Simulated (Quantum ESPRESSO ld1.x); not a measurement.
The numbers below are computed, except where a source is named.
All-electron atom: Np74+ in [Ar] 4d1 (not the ground configuration). Level of theory: Dirac Kohn-Sham, Engel-Vosko exchange with Perdew-Wang LDA correlation, spin-unpolarised, spherical densities, point nucleus; open shells are shared between the two j in proportion to 2j + 1 (ld1.x of Quantum ESPRESSO 7.5). Some entries of the table are withheld. Estimate them.

orbital  occ.  eigenvalue (eV)  r(max) (bohr)  <r> (bohr)
1s1/2       2          -125400       0.007946     0.01341
2s1/2       2         -28583.6        0.04753     0.05511
2p1/2       2         -27840.6        0.03386         (1)
2p3/2       4         -23739.6        0.04280         (2)
3s1/2       2         -11166.4         0.1302      0.1368
3p1/2       2         -10883.1         0.1200      0.1277
3p3/2       4         -9797.01         0.1359      0.1431
3d3/2       0         -9441.85         0.1030      0.1218
3d5/2       0         -9207.90         0.1072      0.1264
4s1/2       0         -5817.61         0.2631      0.2609
4p1/2       0              (3)            (4)      0.2534
4p3/2       0              (5)            (6)      0.2748
4d3/2     0.4         -5123.90         0.2561      0.2559
4d5/2     0.6         -5030.74         0.2623      0.2617
4f5/2       0         -4900.35         0.2004      0.2273
4f7/2       0         -4863.06         0.2031      0.2302

Answer. 
(1) 2p1/2 <r> (bohr): 0.04459
(2) 2p3/2 <r> (bohr): 0.05470
(3) 4p1/2 eigenvalue (eV): -5694.20
(4) 4p1/2 r(max) (bohr): 0.2554
(5) 4p3/2 eigenvalue (eV): -5277.14
(6) 4p3/2 r(max) (bohr): 0.2787

Run time: the calculation behind this took 0.75 s (wall time) on one thread of Intel Xeon at 2.6 GHz. The host was shared, so the time is rough.
